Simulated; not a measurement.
Correlation energies from several functionals, in hartree. Species: Rn [Rn]; He+ 1s1; F2+ [He] 2s2 2p3; Te4+ [Kr] 4d10 5s2. Method: non-relativistic Kohn-Sham, LDA (Slater exchange, Perdew-Wang correlation), spin-polarised, spherical densities, point nucleus; computed with a radial shooting solver on a logarithmic mesh with Libxc functionals. Every spin shell is full or empty, so the densities are truly spherical. Functionals are evaluated on that one density, not self-consistently.

functional       Rn         He+       F2+     Te4+
PW92        -8.9914   -0.029195  -0.48605  -4.7781
Wigner      -4.6460           0  -0.27787  -2.5933
Chachiyo    -8.8946   -0.028974  -0.47008  -4.7184
PBE         -5.3221  -0.0060890  -0.19385  -2.6442
PBEsol      -5.9519  -0.0083597  -0.23438  -2.9921
PW91        -5.7050  -0.0072093  -0.21756  -2.8636
TPSS        -5.3197           0  -0.19923  -2.6468
revTPSS     -5.3654           0  -0.20657  -2.6756
r2SCAN      -5.3677           0  -0.19722  -2.6562

Timing: 4 timed runs behind this took 0.09 to 0.41 s of wall time each, on one thread (processor not recorded).
